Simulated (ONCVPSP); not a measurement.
Pu (Z = 94): one change to an ONCV potential, before and after

- Element: plutonium
- Generator: ONCVPSP 4.0.1
- Type: optimised norm-conserving Vanderbilt (ONCV)
- Functional: PBEsol
- Relativity: scalar-relativistic
- Frozen core: [Xe] 4f14 5d10
- Valence charge: 16
- Reference configuration: 5f6 6s2 6p6 7s2
- Partial waves: 6s+7s: rc 1.90 bohr, ncon 4, nbas 7, qcut 5.1 1/bohr, 2 projectors; 6p: rc 2.70 bohr, ncon 3, nbas 7, qcut 6.1 1/bohr, 1 projector; d scattering state at 0.09 Ha: rc 2.25 bohr, ncon 3, nbas 7, qcut 3.9 1/bohr, 3 projectors, debl 3.2 Ha; 5f: rc 1.90 bohr, ncon 4, nbas 8, qcut 8.6 1/bohr, 2 projectors, debl 2.9 Ha
- Local potential: polynomial inside 1.65 bohr (lpopt 5, dvloc0 0 Ha)
- Core correction: polynomial model core, fcfact 0.5

In the d channel the program set the typed energies aside and used 0.050, 3.250, 6.450 Ha.

All-electron outer shells of the reference configuration (PBEsol, scalar-relativistic, ld1.x):

| shell | level (eV) | outermost node (bohr) | outermost maximum (bohr) |
| --- | --- | --- | --- |
| 6s | -49.08 | 0.75 | 1.29 |
| 6p | -22.41 | 0.85 | 1.56 |
| 7s | -3.88 | 1.69 | 3.47 |
| 5f | -2.00 | 0.42 | 0.99 |

Change: f: rc 2.38.

Cutoffs: the cutoffs (Ha) at which the residual kinetic energy of the hardest occupied pseudo-wave falls to 1 and 0.1 mHa per electron; they do not see the model core or the augmentation charge, which bear on the density cutoff. Errors are all-electron minus pseudo energies relative to the spin-unpolarised reference configuration.

How do hardness, ghosts and transferability respond?

The potential gets softer (31 Ha and 34 Ha → 26 Ha and 30 Ha); of the 3 tests that both files solve, the error grows in 0 and shrinks in 1 by more than 15 % and 0.3 meV (median size 11.6 → 9.9 meV); neither file shows a bound ghost. A larger radius leaves more room for a smooth pseudo-wave, so fewer plane waves are needed.

| quantity | base | changed |
| --- | --- | --- |
| cutoff, loose | 31 Ha | 26 Ha |
| cutoff, tight | 34 Ha | 30 Ha |
| loose cutoff by channel | s 12 Ha, p 9.4 Ha, f 31 Ha | s 12 Ha, p 9.4 Ha, f 26 Ha |
| bound ghosts | none | none |
| GHOST(+) flags under 300 eV | s at 63.5 eV | s at 63.5 eV |
| tests with a reliable result | 3 of 4 | 3 of 4 |
| error for 5f6 6s2 6p6 7s1, meV [ΔE 6.36 eV] | -4.1 | -3.8 |
| error for 5f6 6s2 6p6 7s0, meV [ΔE 18.01 eV] | -12 | -9.9 |
| error for 5f6 6s2 6p6 7s1 7p1, meV [ΔE 3.04 eV] | +71 | +72 |
| s: phases at 1.93 bohr within 0.05 rad from the reference energy up to (Ha; the scan ends near 5) | 1.9 | 1.9 |
| p: phases at 2.75 bohr within 0.05 rad from the reference energy up to (Ha; the scan ends near 5) | 0.0 | 0.0 |
| d: phases at 2.28 bohr within 0.05 rad from the reference energy up to (Ha; the scan ends near 5) | to the end of the scan | to the end of the scan |
| rms error of d²Exc/dni dnj with the model core, mHa | 1.21 | 1.71 |

The phases are scanned on a grid, which can step over a narrow ghost, so a range of agreement may be shorter than given.

Time and hardware: of two timed runs behind this, the shorter took 4.9 s of wall time and the longer 5 s, on one thread (processor not recorded).
